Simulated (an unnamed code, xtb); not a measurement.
One start relaxed at several levels (xtb for GFN2-xTB, else the unnamed code in def2-TZVP; the unnamed code runs restricted): H8OSi3 (intended: SMILES O[SiH2][SiH2][SiH3]), force-field geometry of the drawing.

```xyz
12

O     -0.2722     2.4797    -1.6452
Si    -0.3739     1.5432    -0.2108
Si     0.4222    -0.5064    -0.5980
Si     0.2782    -1.7092     1.2767
H     -0.8950     2.0387    -2.2764
H     -1.7767     1.4482     0.2197
H      0.4218     2.1800     0.8489
H     -0.3708    -1.1481    -1.6568
H      1.8283    -0.4158    -1.0182
H      1.0673    -1.0583     2.3329
H      0.7998    -3.0620     1.0322
H     -1.1290    -1.7899     1.6948
```
Charge 0, spin multiplicity 1.

Bonds are judged by distance (1.2 times the sum of covalent radii, 1.32 for bridging hydrogen, 1.5 where pieces are held stiffly; atoms across a flat four-ring of two O, N, S or halogen bridges, and doubly bridged s-block atoms, are not joined).

```
level                                                    first stationary point  lowering from it (kcal/mol)  final structure  point group  O–Si bonds (Å)  Si–Si bonds (Å)  O–H bonds (Å)  lowest mode (cm⁻¹)  rough cost (core-s, shared machine)
--------  ---------------------------------------------------------------------  ---------------------------  ---------------  -----------  --------------  ---------------  -------------  ------------------  -----------------------------------
GFN2-xTB  very flat minimum (lowest mode 13 cm⁻¹; its symmetry is not resolved)                          0.0       same bonds           C1           1.630   2.308 to 2.314          0.952                  13                                    -
PBE                                                                     minimum                          0.0       same bonds           C1           1.673   2.351 to 2.358          0.969                  42                                  300
PBE0                                                                    minimum                          0.0       same bonds           C1      (withheld)       (withheld)     (withheld)                  43                                  500
```

Task: Estimate the withheld PBE0 entries.

Result: 
- PBE0, O–Si bonds (Å): 1.654
- PBE0, Si–Si bonds (Å): 2.342 to 2.349
- PBE0, O–H bonds (Å): 0.958

GFN2-xTB: Another start of this set ends 2.22 kcal/mol lower at this level (same bonds; that end against this one: sorted bond angles differing by up to 12°; O–Si–Si–Si torsions 12° against 178°; C1).
